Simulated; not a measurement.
A set of 12 reactions (bond dissociation), with CCSD(T)/CBS values in kJ/mol:

```
                                            reaction     ΔE
                       `CC(F)F` → `[CH2]C(F)F`• + H•  474.2
                `FC[O][SnH3]` → `[O]CF`• + `[SnH3]`•  366.9
                `C[NH][GaH2]` → `[GaH2]`• + `C[NH]`•  405.4
                          `CC(=O)F` → `C[C]=O`• + F•  521.2
      `C[C](=O)[GeH2][F]` → `C[C]=O`• + `[F][GeH2]`•  292.8
            `B[NH][GeH3]` → `[BH2]`• + `[NH][GeH3]`•  627.5
`O[SiH2]CC[SiH3]` → `[CH2][SiH3]`• + `[CH2][SiH2]O`•  369.3
             `NCN[SiH3]` → `[CH2]N`• + `[NH][SiH3]`•  385.6
  `[OH][GeH2][NH]CF` → `[CH2]F`• + `[NH][GeH2][OH]`•  446.5
                         `C=COC` → `[CH2]OC=C`• + H•  449.2
 `N[SiH2]N[SiH](N)F` → `[NH][SiH](N)F`• + `N[SiH2]`•  513.2
                    `F[SiH](Cl)I` → Cl• + `F[SiH]I`•  478.8
```

Calculated with an electronic-structure code (gas phase, PBE0-D4/def2-TZVP geometries, no zero-point term in ΔE). CCSD(T)/CBS adds triple-zeta CCSD(T) − MP2 to the extrapolated MP2 energy (def2 sets, frozen cores). This one scheme is used for every species, atoms too. Functionals use def2-TZVPP. B3LYP here is the variant with VWN-RPA as its local correlation; programs differ in this. Open shells (•) are unrestricted, without spin–orbit coupling. Spin–orbit coupling would lower the free atoms: a little for Cl, F. Elements past krypton have def2 core potentials. Bonds to Ga, Ge, I, Sn are less sure, by a few kJ/mol each and by 10 to 20 or more in all where they break to atoms, as the def2 sets lack core-valence functions. Scalar relativity is left out up to krypton. One conformer a species, not always the lowest.

(1) Give the mean, mean absolute and largest difference (level minus CCSD(T)/CBS, kJ/mol) for: r2SCAN-D4, B3LYP-D4, ωB97M-V, PBE, r2SCAN, B3LYP, MP2/def2-TZVPP, SCS-MP2/def2-TZVPP, CCSD/def2-TZVPP, CCSD(T)/def2-TZVPP, MP2/def2-QZVPP, SCS-MP2/def2-QZVPP, HF/CBS(def2), MP2/CBS(def2). (Best estimate.)

The largest T1 diagnostic in the set is 0.021, for `[O]CF`• (customary mark 0.045).

CCSD(T)/CBS is a level of theory with its own doubt, and the functionals carry their triple-zeta basis error, so these figures describe this set and don't rank the functionals.

Answers

(1) The calculation gave: 
```json
{"level": "r2SCAN-D4", "mean": "-31.5", "mean absolute": "31.5", "largest": "-53.1"}
{"level": "B3LYP-D4", "mean": "-26.2", "mean absolute": "26.2", "largest": "-46.9"}
{"level": "ωB97M-V", "mean": "-6.6", "mean absolute": "8.2", "largest": "-28.7"}
{"level": "PBE", "mean": "-25.5", "mean absolute": "27.7", "largest": "-57.3"}
{"level": "r2SCAN", "mean": "-33.4", "mean absolute": "33.4", "largest": "-54.9"}
{"level": "B3LYP", "mean": "-37.7", "mean absolute": "37.7", "largest": "-58.9"}
{"level": "MP2/def2-TZVPP", "mean": "10.9", "mean absolute": "13.1", "largest": "22.2"}
{"level": "SCS-MP2/def2-TZVPP", "mean": "2.3", "mean absolute": "4.5", "largest": "10.5"}
{"level": "CCSD/def2-TZVPP", "mean": "-22.0", "mean absolute": "22.0", "largest": "-31.9"}
{"level": "CCSD(T)/def2-TZVPP", "mean": "-12.4", "mean absolute": "12.4", "largest": "-21.3"}
{"level": "MP2/def2-QZVPP", "mean": "18.0", "mean absolute": "18.7", "largest": "29.6"}
{"level": "SCS-MP2/def2-QZVPP", "mean": "9.8", "mean absolute": "9.8", "largest": "20.2"}
{"level": "HF/CBS(def2)", "mean": "-137.1", "mean absolute": "137.1", "largest": "-170.1"}
{"level": "MP2/CBS(def2)", "mean": "23.3", "mean absolute": "23.6", "largest": "38.0"}
```

Wall-clock times of runs on species here (3 to 15 atoms): PBE0-D4/def2-TZVPP single point (31 runs), 0.75 to 8.5 s each on 2 to 4 threads, plus one NVIDIA H100 GPU for 2 of the runs; r2SCAN-D4/def2-TZVPP single point (31 runs), 1.1 to 11 s each on 2 to 4 threads, plus one NVIDIA H100 GPU for 2 of the runs; wB97M-V/def2-TZVPP single point (31 runs), 2 to 27 s each on 2 to 4 threads, plus one NVIDIA H100 GPU for 2 of the runs; MP2/def2-QZVPP single point (23 runs), 3.5 to 31 s each on 2 to 4 threads, plus one NVIDIA H100 GPU for 2 of the runs; PBE0-D4/def2-TZVP relaxation (31 runs), 2.3 s to 1.8 min each on 2 to 4 threads, plus one NVIDIA H100 GPU for 2 of the runs; PBE0-D4/def2-TZVP vibrational analysis (28 runs), 1.7 s to 3.8 min each on 2 to 4 threads, plus one NVIDIA H100 GPU for one of the runs. They ran on various AMD EPYC, Arm Neoverse and Intel Xeon processors (where recorded). Some hosts and some GPUs were shared, and the program was a development build.
